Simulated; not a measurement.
Reactions of GaH₇Si₂ (`[SiH3][SiH2][GaH2]`).

Calculated with an electronic-structure code (gas phase, PBE0-D4/def2-TZVP geometries, no zero-point term in ΔE). CCSD(T)/CBS is the MP2 limit (def2-TZVPP, def2-QZVPP) plus CCSD(T) − MP2 in def2-TZVPP, frozen cores. This one scheme is used for every species. Double bonds are as drawn, so ΔE can hold a change between cis and trans. Functionals use def2-TZVPP. B3LYP here is the variant with VWN-RPA as its local correlation; programs differ in this. For Br, Ga outer-core shells are correlated without core-valence functions, which leaves a few kJ/mol of doubt a bond. Scalar relativity is left out up to krypton. One conformer a species, not always the lowest. Close contacts that the SMILES don't draw, and that count in the energies: O···B 1.68 Å in `BCO`.

```json
{"reaction": "`[SiH3][SiH2][GaH2]` + `BCO` → `O[SiH]([SiH3])[GaH2]` + `BC`", "B3LYP-D4 (kJ/mol)": "-169", "ωB97X-V (kJ/mol)": "-161", "PBE-D4 (kJ/mol)": "-147", "CCSD(T)/CBS(def2) (kJ/mol)": "-167"}
{"reaction": "`[SiH3][SiH2][GaH2]` + `B/C=C/O` → `B/C=C\\O[SiH2][GaH2]` + SiH₄", "B3LYP-D4 (kJ/mol)": "-44", "ωB97X-V (kJ/mol)": "-39", "PBE-D4 (kJ/mol)": "-16", "CCSD(T)/CBS(def2) (kJ/mol)": "-40"}
{"reaction": "`[SiH3][SiH2][GaH2]` + `N=C=N` → `N=C=N[SiH2][GaH2]` + SiH₄", "B3LYP-D4 (kJ/mol)": "-61", "ωB97X-V (kJ/mol)": "-57", "PBE-D4 (kJ/mol)": "-38", "CCSD(T)/CBS(def2) (kJ/mol)": "-58"}
{"reaction": "`[SiH3][SiH2][GaH2]` + `CNCF` → `CN[SiH2][GaH2]` + `FC[SiH3]`", "B3LYP-D4 (kJ/mol)": "-20", "ωB97X-V (kJ/mol)": "-17", "PBE-D4 (kJ/mol)": "-2", "CCSD(T)/CBS(def2) (kJ/mol)": "-22"}
{"reaction": "`[SiH3][SiH2][GaH2]` + `[OH][Ga]([Br])[Br]` → `[SiH3][GaH2]` + `[SiH3][O][Ga]([Br])[Br]`", "B3LYP-D4 (kJ/mol)": "-87", "ωB97X-V (kJ/mol)": "-85", "PBE-D4 (kJ/mol)": "-58", "CCSD(T)/CBS(def2) (kJ/mol)": "-86"}
{"reaction": "`[SiH3][SiH2][GaH2]` + `F[SiH2]N[SiH3]` → `F[SiH2]N[SiH2][SiH3]` + `[SiH3][GaH2]`", "B3LYP-D4 (kJ/mol)": "13", "ωB97X-V (kJ/mol)": "13", "PBE-D4 (kJ/mol)": "13", "CCSD(T)/CBS(def2) (kJ/mol)": "15"}
{"reaction": "`[SiH3][SiH2][GaH2]` + `BF` → `F[SiH2][SiH3]` + `[BH2][GaH2]`", "B3LYP-D4 (kJ/mol)": "69", "ωB97X-V (kJ/mol)": "63", "PBE-D4 (kJ/mol)": "78", "CCSD(T)/CBS(def2) (kJ/mol)": "62"}
{"reaction": "`[SiH3][SiH2][GaH2]` + `[SiH3]N[SiH3]` → `[SiH3][N]([SiH3])[GaH2]` + `[SiH3][SiH3]`", "B3LYP-D4 (kJ/mol)": "-39", "ωB97X-V (kJ/mol)": "-40", "PBE-D4 (kJ/mol)": "-29", "CCSD(T)/CBS(def2) (kJ/mol)": "-45"}
{"reaction": "`[SiH3][SiH2][GaH2]` + `N#C[CH2][AlH2]` → `[AlH2][CH2][SiH3]` + `N#C[SiH2][GaH2]`", "B3LYP-D4 (kJ/mol)": "-33", "ωB97X-V (kJ/mol)": "-36", "PBE-D4 (kJ/mol)": "-17", "CCSD(T)/CBS(def2) (kJ/mol)": "-42"}
{"reaction": "`[SiH3][SiH2][GaH2]` + `O[C](F)(F)[AlH2]` → `[AlH2][SiH2][SiH2][GaH2]` + `OC(F)F`", "B3LYP-D4 (kJ/mol)": "-41", "ωB97X-V (kJ/mol)": "-41", "PBE-D4 (kJ/mol)": "-54", "CCSD(T)/CBS(def2) (kJ/mol)": "-46"}
```

Largest T1 diagnostic: 0.017, for `N=C=N`.

Wall-clock times of runs on species here (4 to 14 atoms): PBE-D4/def2-TZVPP single point (29 runs), 0.4 to 5.5 s each on 2 to 4 threads, plus one NVIDIA H100 GPU for one of the runs; wB97X-V/def2-TZVPP single point (29 runs), 0.95 to 25 s each on 2 to 4 threads, plus one NVIDIA H100 GPU for one of the runs; CCSD(T)/def2-QZVPP single point (7 runs), 4.8 to 23 s each on 2 to 4 threads, plus one NVIDIA H100 GPU for 4 of the runs; PBE0-D4/def2-TZVP vibrational analysis (27 runs), 2.1 s to 3.9 min each on 2 to 4 threads, plus one NVIDIA H100 GPU for 5 of the runs. They ran on various AMD EPYC, Arm Neoverse and Intel Xeon processors (where recorded). Some hosts and some GPUs were shared, and the program was a development build.
